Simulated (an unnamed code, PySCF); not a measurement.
Series GeXY, Y = chloro, computed as singlets and as triplets. Isolated molecules, 0 K electronic values unless said otherwise. One relaxed conformer stands for each flexible species; it need not be the lowest. Strings in code marks are SMILES.

Quantity: adiabatic spin-state energy, in kcal/mol.

Level 1: LC-ωPBE/cc-pVTZ // B3LYP-D3(BJ)/def2-TZVP (unnamed code)
Level 2: PBE-D3(BJ)/def2-TZVP // B3LYP-D3(BJ)/def2-TZVP (PySCF)
Level 3: M06-2X/6-31G* // B3LYP-D3(BJ)/def2-TZVP (PySCF)
Level 4: PBE/6-31G* // B3LYP-D3(BJ)/def2-TZVP (PySCF)

```csv
species,level 1,level 2,level 3,level 4
`[Cl][Ge][Cl]`: multiplicity 3 minus multiplicity 1,57.0,61.0,52.8,61.8
`[OH][Ge][Cl]`: multiplicity 3 minus multiplicity 1,61.1,63.6,56.5,63.1
`[C-]#[N+][Ge][Cl]`: multiplicity 3 minus multiplicity 1,55.8,57.0,51.5,56.2
`O=[CH][Ge][Cl]`: multiplicity 3 minus multiplicity 1,24.5,17.1,21.8,18.1
`[Cl][GeH]`: multiplicity 3 minus multiplicity 1,34.7,38.7,32.7,39.3
`C=[CH][Ge][Cl]`: multiplicity 3 minus multiplicity 1,37.1,38.6,35.4,39.6
`[NH2][Ge][Cl]`: multiplicity 3 minus multiplicity 1,58.5,58.9,53.7,57.8
`[SiH3][Ge][Cl]`: multiplicity 3 minus multiplicity 1,22.0,25.7,20.2,26.5
`[SH][Ge][Cl]`: multiplicity 3 minus multiplicity 1,49.5,52.5,45.4,52.9
`N#[C][Ge][Cl]`: multiplicity 3 minus multiplicity 1,44.4,47.7,40.9,47.6
```
